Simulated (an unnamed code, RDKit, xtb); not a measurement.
Molecule: sum formula SnCl₂F₂, charge 0, multiplicity 1. SMILES: [F][Sn]([F])([Cl])[Cl]

Atoms: F1, Sn2, F3, Cl4, Cl5. Bonds: F1-Sn2, Sn2-F3, Sn2-Cl4, Sn2-Cl5.

Optimised bond lengths (Å) and angles (degrees) at several levels: GFN-FF with xtb; UFF with RDKit; GFN2-xTB with xtb; HF/def2-TZVP with the unnamed code; SVWN5/def2-TZVP with the unnamed code; PBE0/def2-TZVP with the unnamed code; wB97X-V/def2-TZVP with the unnamed code.

| coordinate | GFN-FF | UFF | GFN2-xTB | HF/def2-TZVP | SVWN5/def2-TZVP | PBE0/def2-TZVP | wB97X-V/def2-TZVP |
|---|---|---|---|---|---|---|---|
| F1-Sn2 | 1.901 | 1.943 | 1.973 | 1.860 | 1.888 | 1.887 | 1.886 |
| Sn2-F3 | 1.901 | 1.943 | 1.974 | 1.860 | 1.888 | 1.887 | 1.886 |
| Sn2-Cl4 | 2.378 | 2.355 | 2.277 | 2.266 | 2.266 | 2.272 | 2.263 |
| F1-Sn2-F3 | 112.6 | 109.5 | 102.9 | 105.2 | 105.2 | 105.4 | 105.6 |
| F1-Sn2-Cl4 | 108.9 | 109.5 | 108.6 | 109.3 | 109.2 | 109.2 | 109.2 |
| Cl4-Sn2-Cl5 | 108.7 | 109.5 | 118.3 | 114.2 | 114.5 | 114.2 | 114.0 |
